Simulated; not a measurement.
Isoelectronic series with 51 electrons, all held in the configuration [Kr] 4d10 4f5, which need not be the ground one along the series. All-electron calculation, Dirac Kohn-Sham, PBE, spin-unpolarised, spherical densities, point nucleus; open shells fill j = l - 1/2 first. Program: a radial shooting solver on a logarithmic mesh with Libxc functionals. Total energies (hartree) and mean radii <r> (bohr) (* marks an orbital that is empty in some or all of the ions):

ion,E (hartree),5s1/2*,4f5/2,4d5/2,4d3/2,4p3/2
Tb14+,-11657.4311,1.098,0.6516,0.6022,0.5934,0.5712
Dy15+,-12095.3037,1.060,0.6219,0.5845,0.5758,0.5570
Ho16+,-12542.5779,1.024,0.5954,0.5678,0.5592,0.5434
Er17+,-12999.3332,0.9914,0.5715,0.5520,0.5435,0.5305
Tm18+,-13465.6530,0.9606,0.5499,0.5371,0.5287,0.5180
Yb19+,-13941.6242,0.9316,0.5301,0.5230,0.5147,0.5062
Lu20+,-14427.3377,0.9043,0.5119,0.5097,0.5013,0.4948
Hf21+,-14922.8885,0.8786,0.4951,0.4970,0.4887,0.4839
Ta22+,-15428.3756,0.8543,0.4796,0.4849,0.4767,0.4735
W23+,-15943.9022,0.8313,0.4651,0.4734,0.4652,0.4634
Re24+,-16469.5760,0.8094,0.4516,0.4625,0.4543,0.4538
Os25+,-17005.5093,0.7887,0.4389,0.4521,0.4439,0.4445
Ir26+,-17551.8191,0.7690,0.4271,0.4421,0.4339,0.4356
Pt27+,-18108.6278,0.7501,0.4159,0.4326,0.4244,0.4270
Au28+,-18676.0627,0.7322,0.4053,0.4235,0.4153,0.4188
Hg29+,-19254.2569,0.7150,0.3953,0.4147,0.4066,0.4108
Tl30+,-19843.3496,0.6986,0.3859,0.4063,0.3982,0.4032
Pb31+,-20443.4859,0.6828,0.3769,0.3983,0.3901,0.3957
Bi32+,-21054.8177,0.6677,0.3683,0.3906,0.3824,0.3886
Po33+,-21677.5039,0.6532,0.3602,0.3831,0.3749,0.3817
At34+,-22311.7107,0.6393,0.3524,0.3760,0.3678,0.3750
Rn35+,-22957.6123,0.6259,0.3450,0.3691,0.3609,0.3685
Fr36+,-23615.3913,0.6129,0.3379,0.3624,0.3542,0.3623

4f5/2 drops below 5s1/2 between Dy15+ and Ho16+.

Run times: 23 timed runs behind this took 0.12 to 0.13 s of wall time each (median 0.12 s), on one thread (processor not recorded).
